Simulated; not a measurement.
Species: Fr LXIV. Configuration: [Ar] 3d6 (the NIST ground configuration).

Calculated with a radial shooting solver on a logarithmic mesh with Libxc functionals: scalar-relativistic Kohn-Sham, LB94 model potential, spin-polarised, spherical densities, finite nucleus; open shells are filled with parallel spins first (spin-orbit coupling, left out, can overturn this in heavy ions); Fermi nuclear charge, rms radius 5.6951 fm.

Energy parts (hartree):
kinetic: 23933.5076
electron-nucleus: -46705.5578
Hartree: 2690.7876
(The LB94 potential has no energy functional, so no total or exchange-correlation energy is given.)

Orbitals (lengths in bohr, moments of r in powers of bohr):
orbital  occ.  eigenvalue (hartree)  <1/r>      <r^2>       <r^4>
1s down     1             -3898.237  111.5  0.0003047   2.607e-07
1s up       1             -3898.210  111.5  0.0003047   2.607e-07
2s up       1             -844.0868  26.35   0.004545  0.00003587
2s down     1             -844.0329  26.36   0.004539  0.00003576
2p up       3             -739.1759  22.63   0.003944  0.00003078
2p down     3             -739.1506  22.65   0.003937  0.00003066
3s up       1             -315.3758  10.11    0.02741    0.001112
3s down     1             -314.3964  10.10    0.02746    0.001117
3p up       3             -285.3346  9.068    0.02820    0.001216
3p down     3             -284.3745  9.053    0.02827    0.001223
3d up       5             -259.8392  8.480    0.02265   0.0008607
3d down     1             -258.8836  8.482    0.02268   0.0008643

The highest occupied level is 3d down at -7044.6 eV. The spin density at the nucleus is -17.2 e/bohr^3 (1s 30.1, 2s -279.4, 3s 232.1). Spin moment in Bohr magnetons: 4. Summed over all electrons, <r^2> = 0.3935 bohr^2, which gives a Langevin (diamagnetic) susceptibility term of -0.312 x 10^-6 cm^3/mol. The electron density at the nucleus is 4.436e+06 e/bohr^3 (large components only). The density falls to 0.001 e/bohr^3 at r = 0.52 bohr. For comparison, the ionisation energy in NIST's Atomic Spectra Database is 7013 eV (theoretical). In exact Kohn-Sham theory the highest level is minus the ionisation energy, but local and semilocal functionals leave it too shallow, through self-interaction and a potential that decays too fast; potentials with the right tail come closer.

Timing: the calculation behind this took 0.23 s on one thread (processor not recorded).
